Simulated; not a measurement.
The iodine ion I3+, 50 electrons, occupied as [Kr] 4d10 5s2 5d2 (not the ground configuration). All-electron calculation, scalar-relativistic Kohn-Sham, PBE, spin-polarised, spherical densities, finite nucleus; open shells are filled with parallel spins first (spin-orbit coupling, left out, can overturn this in heavy ions); Fermi nuclear charge, rms radius 4.75 fm. Program: a radial shooting solver on a logarithmic mesh with Libxc functionals.

Local quantities along the radius. ELF = 1/(1 + alpha^2) is the electron localisation function; alpha = (tau - tau_W)/tau_unif compares the Pauli kinetic energy density with that of the uniform gas (summed over spins); -r V(r) is the screened charge that the Kohn-Sham potential of spin up presents (atomic units). tau is taken from the large components.

| r (bohr) | ELF | alpha | -r V(r) |
|---|---|---|---|
| 0.001695 | 0.999 | 0.02401 | 52.58 |
| 0.002261 | 0.999 | 0.02540 | 52.42 |
| 0.003015 | 0.999 | 0.02792 | 52.21 |
| 0.004054 | 0.999 | 0.03232 | 51.92 |
| 0.005407 | 0.998 | 0.03957 | 51.55 |
| 0.007211 | 0.997 | 0.05218 | 51.06 |
| 0.009695 | 0.994 | 0.07652 | 50.40 |
| 0.01293 | 0.985 | 0.1252 | 49.57 |
| 0.01725 | 0.948 | 0.2350 | 48.52 |
| 0.023 | 0.801 | 0.4991 | 47.19 |
| 0.03093 | 0.470 | 1.061 | 45.49 |
| 0.04125 | 0.318 | 1.465 | 43.47 |
| 0.05502 | 0.481 | 1.039 | 41.09 |
| 0.07397 | 0.722 | 0.6208 | 38.21 |
| 0.09865 | 0.713 | 0.6346 | 34.95 |
| 0.1316 | 0.419 | 1.178 | 31.29 |
| 0.1769 | 0.375 | 1.292 | 27.26 |
| 0.2359 | 0.692 | 0.6670 | 23.28 |
| 0.3147 | 0.735 | 0.6009 | 19.35 |
| 0.4231 | 0.271 | 1.639 | 15.53 |
| 0.5643 | 0.377 | 1.285 | 12.26 |
| 0.7527 | 0.766 | 0.5520 | 9.384 |
| 1.012 | 0.645 | 0.7420 | 7.034 |
| 1.35 | 0.290 | 1.564 | 5.524 |
| 1.8 | 0.216 | 1.907 | 4.657 |
| 2.42 | 0.281 | 1.601 | 4.238 |
| 3.228 | 0.193 | 2.043 | 3.870 |
| 4.305 | 0.061 | 3.927 | 3.554 |
| 5.788 | 0.005 | 14.50 | 3.421 |
| 7.72 | 0.000 | 126.4 | 3.160 |

On this mesh the ELF has minima near r = 0.041, 0.15, 0.49, 1.6 bohr, which separate the shells, and maxima near 0.085 (0.75), 0.27 (0.76), 0.75 (0.77), 2.4 (0.28).

Self-consistent cycle (total energy in hartree, residual of the potential): 1: -7106.313173, 1e+01; 2: -7111.227710, 5e+00; 3: -7112.815681, 4e-01; 4: -7112.825552, 2e-01; 5: -7112.830072, 2e-02; 6: -7112.830681, 3e-03; 7: -7112.830685, 5e-05; 8: -7112.830684, 1e-04; 9: -7112.830683, 1e-05; 10: -7112.830683, 4e-06; 11: -7112.830683, 4e-06; 12: -7112.830683, 8e-08; 13: -7112.830683, 7e-09.

Run time: the run behind this took 0.28 s (wall time) on one thread (processor not recorded).
